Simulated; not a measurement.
Consider the redistribution: `C=C[SiH](O)Cl` + `C[SiH](O)O[SiH3]` → `C=C[Si@@H](O)O[Si@@H](C)O` + `[SiH3]Cl`.

Computed with an electronic-structure code on PBE0-D4/def2-TZVP structures; ΔE is electronic, products minus reactants. CBS: MP2 limit from def2 TZ/QZ plus the TZ coupled-cluster correction, frozen cores. This one scheme is used for every species. DFT in def2-TZVPP. B3LYP here is the variant with VWN-RPA as its local correlation; programs differ in this. One conformer a species, not always the lowest.

| level | ΔE (kJ/mol) | difference from CCSD(T)/CBS |
| --- | --- | --- |
| PBE-D4 | -10.8 | 0.0 |
| r2SCAN-D4 | -11.4 | -0.6 |
| PBE0-D4 | -11.3 | -0.5 |
| B3LYP-D4 | -10.6 | 0.2 |
| ωB97X-V | -11.5 | -0.7 |
| ωB97M-V | -12.0 | -1.2 |
| B2PLYP | -8.9 | 1.9 |
| PBE | -8.9 | 1.9 |
| r2SCAN | -10.5 | 0.3 |
| PBE0 | -9.5 | 1.3 |
| B3LYP | -7.8 | 3.0 |
| HF/def2-TZVPP | -6.6 | 4.2 |
| MP2/def2-TZVPP | -9.6 | 1.2 |
| SCS-MP2/def2-TZVPP | -8.8 | 2.0 |
| CCSD/def2-TZVPP | -11.2 | -0.4 |
| CCSD(T)/def2-TZVPP | -11.8 | -1.0 |
| HF/def2-QZVPP | -6.2 | 4.6 |
| MP2/def2-QZVPP | -8.9 | 1.9 |
| SCS-MP2/def2-QZVPP | -8.2 | 2.6 |
| HF/CBS(def2) | -6.2 | 4.6 |
| MP2/CBS(def2) | -8.6 | 2.2 |
| CCSD/CBS(def2) | -10.2 | 0.6 |
| CCSD(T)/CBS | -10.8 | 0 |

Largest T1 diagnostic among the species: 0.012.

In def2-TZVPP, CCSD(T) changes the Hartree–Fock value by −5.2 kJ/mol (the triples alone add −0.6 kJ/mol) and MP2 changes it by −3.0 kJ/mol.

CCSD(T)/CBS has its own doubt, a few kJ/mol and more with outer-core shells, so smaller differences from it don't rank the levels.

Wall times of runs on species here (5 to 18 atoms): PBE-D4/def2-TZVPP single point (4 runs), 1.1 to 4.9 s each on 2 to 4 threads, plus one NVIDIA H100 GPU for 2 of the runs; PBE0-D4/def2-TZVP vibrational analysis (2 runs), 13 s to 1.9 min each on 2 to 4 threads. The processor was AMD EPYC 7R13 (where recorded). Some hosts and some GPUs were shared with other jobs. The program was a development build.
